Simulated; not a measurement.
Results of a calculation; reference values are marked as such.
B+, configuration [He] 2s2.

Code: a radial shooting solver on a logarithmic mesh with Libxc functionals. Model: scalar-relativistic Kohn-Sham, BLYP, spin-polarised, spherical densities, finite nucleus; Fermi nuclear charge, rms radius 2.406 fm.

Energy parts (hartree):
total: -24.34436
kinetic: 24.28305
electron-nucleus: -54.66678
Hartree: 9.62834
exchange-correlation: -3.58897

Orbitals (lengths in bohr, moments of r in powers of bohr; r(90%) holds 90 % of the orbital's charge):
1s: occ. 2; eigenvalue (hartree) -7.13521; <r> 0.3292; r(90%) 0.592
2s: occ. 2; eigenvalue (hartree) -0.71308; <r> 1.780; r(90%) 2.79

The highest occupied level is 2s at -19.404 eV. Summed over all electrons, <r^2> = 7.825 bohr^2, which gives a Langevin (diamagnetic) susceptibility term of -6.2 x 10^-6 cm^3/mol. The density falls to 0.001 e/bohr^3 at r = 3.34 bohr. For comparison, the ionisation energy in NIST's Atomic Spectra Database is 25.155 eV (measured). In exact Kohn-Sham theory the highest level is minus the ionisation energy, but local and semilocal functionals leave it too shallow, through self-interaction and a potential that decays too fast; potentials with the right tail come closer.

Time and hardware: the calculation behind this took 0.18 s (wall time) on one thread (processor not recorded).
